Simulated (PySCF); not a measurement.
# Radial density of Lr⁹⁹⁺ (lawrencium, charge +99)

UHF, [He] 2s2, closed-shell 1S. Calculation: PySCF 2.14, in an uncontracted even-tempered set (17 s from 100 bohr⁻², ratio 2.2; 8 p from 150 bohr⁻², ratio 2.4; 5 d from 460 bohr⁻², ratio 2.4; 5 f from 690 bohr⁻², ratio 2.4; 4 g from 1000 bohr⁻², ratio 2.4); scalar relativity by spin-free X2C-1e.

| r (bohr) | 4πr²ρ (e/bohr) |
| --- | --- |
| 0.0150 | 63.52 |
| 0.0252 | 39.31 |
| 0.0423 | 44.85 |
| 0.0712 | 14.05 |
| 0.120 | 0.4406 |
| 0.201 | 0.0003630 |

Densities and radii are taken from the X2C orbitals without a picture-change correction, which distorts them close to the nucleus.
